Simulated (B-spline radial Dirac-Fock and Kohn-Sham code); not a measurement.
# Magnetic form factor of the 5d shell of Po¹¹⁺

System: Po¹¹⁺, configuration 1s2 2s2 2p6 3s2 3p6 3d10 4s2 4p6 4d10 4f14 5s2 5p6 5d5.

The run's input, task.json:

```json
{"items": [{
  "Z": 84,
  "q": 11,
  "cfg": [[1, 0, 2], [2, 0, 2], [2, 1, 6], [3, 0, 2], [3, 1, 6], [3, 2, 10], [4, 0, 2], [4, 1, 6], [4, 2, 10], [4, 3, 14], [5, 0, 2], [5, 1, 6], [5, 2, 5]],
  "A": 209,
  "rrms": 5.5628,
  "do": ["scatter"],
  "s": [0.0, 0.04, 0.06, 0.07, 0.09, 0.11, 0.15, 0.18, 0.23, 0.3, 0.38, 0.48, 0.6, 0.76, 0.97, 1.23, 1.55, 1.97, 2.5, 3.16, 4.01, 5.08, 6.44],
  "pz": [0, 0.1, 0.14, 0.21, 0.3, 0.43, 0.61, 0.88, 1.3, 1.8, 2.6, 3.7, 5.4, 7.7, 11.0, 16.0, 23.0, 33.0, 47.0, 68.0, 97.0],
  "hv_scatter": [8047.8, 10000, 20000, 30000, 50000, 100000, 200000, 500000]
}]}
```

Launch: `python xray_run.py task.json out`

Level of theory: Dirac-Fock orbitals of the configuration average with a finite nucleus; a radial atomic solver. ⟨j_K⟩ is the integral of the 5d radial density with the spherical Bessel function j_K(4πsr), s = sin θ/λ.

```tsv
s (Å⁻¹)	⟨j0⟩	⟨j2⟩	⟨j4⟩
0	1.0000	0.0000	0.0000
0.04	0.9860	0.0056	0.0000
0.06	0.9687	0.0124	0.0001
0.07	0.9576	0.0168	0.0001
0.09	0.9308	0.0273	0.0003
0.11	0.8982	0.0399	0.0006
0.15	0.8180	0.0701	0.0020
0.18	0.7474	0.0957	0.0039
0.23	0.6172	0.1398	0.0094
0.3	0.4288	0.1949	0.0229
0.38	0.2363	0.2341	0.0464
0.48	0.0653	0.2370	0.0816
0.6	-0.0288	0.1864	0.1172
0.76	-0.0303	0.0890	0.1302
0.97	0.0216	0.0058	0.0930
1.23	0.0409	-0.0086	0.0309
1.55	0.0178	0.0132	-0.0023
```

Radial moments of the shell: ⟨r²⟩ = 1.195, ⟨r⁴⟩ = 2.070, ⟨r⁶⟩ = 4.859 in powers of bohr.

Values without a named source are computed, but for edge energies of neutral atoms, which are taken from tables.
